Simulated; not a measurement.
Task: Charge is removed step by step from the 1s1/2 level of B, starting from [He] 2s2 2p1. Level of theory: Dirac Kohn-Sham, LDA (Slater exchange, Perdew-Wang correlation), spin-unpolarised, spherical densities, finite nucleus; open shells are shared between the two j in proportion to 2j + 1; Fermi nuclear charge, rms radius 2.406 fm (a radial shooting solver on a logarithmic mesh with Libxc functionals). At the starting occupation the eigenvalue is -178.67 eV. Estimate the energy to remove one whole electron from this level, the eigenvalue at the end, and how far E(n) bends from a straight line.

Result: Delta-SCF 204.86 eV; final eigenvalue -232.02 eV; the deviation from the straight line is -6.685 eV at 0.5 electron removed, the largest on the grid computed. Slater's transition state (half an electron removed) gives 204.61 eV. Integrating minus the eigenvalue over the occupation (Janak's theorem) gives 204.86 eV. The mean slope of the eigenvalue, de/dn, is 53.4 eV per electron.

Time and hardware: 5 timed runs behind this needed 0.04 s of wall time each, on one thread (processor not recorded).
